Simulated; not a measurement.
`CB[CH2][AlH2]` + `CC(O)O` → `CC(O)[O][AlH2]` + `CBC`  (ligand exchange at the Al–C bond)

Computed with an electronic-structure code on PBE0-D4/def2-TZVP structures; ΔE is electronic, products minus reactants. CCSD(T)/CBS adds triple-zeta CCSD(T) − MP2 to the extrapolated MP2 energy (def2 sets, frozen cores). DFT in def2-TZVPP. Each species was taken in one conformer, which may not be the lowest.

CCSD(T)/CBS gives -103.9 kJ/mol.

(1) Another level gave -107.0 kJ/mol. Which?
A. BHLYP-D4/def2-TZVPP
B. PBE-D4/def2-TZVPP
C. HF/def2-TZVPP
D. CCSD/def2-TZVPP

(2) What do rigid-rotor, harmonic-oscillator terms from PBE0-D4/def2-TZVP frequencies (298.15 K, 1 bar) make of the CCSD(T)/CBS value? (An estimate is asked.)

Largest T1 diagnostic among the species: 0.012.

Answers

(1) D. CCSD/def2-TZVPP -107.0, PBE-D4 -94.1, BHLYP-D4 -114.0, HF/def2-TZVPP -121.4 kJ/mol.

(2) The calculation gave: ΔZPE = -2.1 kJ/mol, ΔH = -105.2 kJ/mol, ΔS = -3 J/(mol·K), ΔG = -104.3 kJ/mol.

At CCSD(T), def2-SVP lies −6.9 kJ/mol from the extrapolated value and def2-TZVPP −0.5 kJ/mol. Leaving LDA and LC-ωPBE aside and taking each functional with its dispersion term where it has one, the values spread over 19.9 kJ/mol, from BHLYP-D4 to PBE-D4.

CCSD(T)/CBS has its own doubt, a few kJ/mol and more with outer-core shells, so smaller differences from it don't rank the levels.

Wall-clock times of runs on species here (10 to 12 atoms): PBE-D4/def2-TZVPP single point (4 runs), 2.5 to 3.7 s each; PBE0-D4/def2-TZVP vibrational analysis (4 runs), 88 s to 3.6 min each. They ran on 2 to 4 threads of various AMD EPYC and Arm Neoverse processors (where recorded). Some hosts were shared, and the program was a development build.
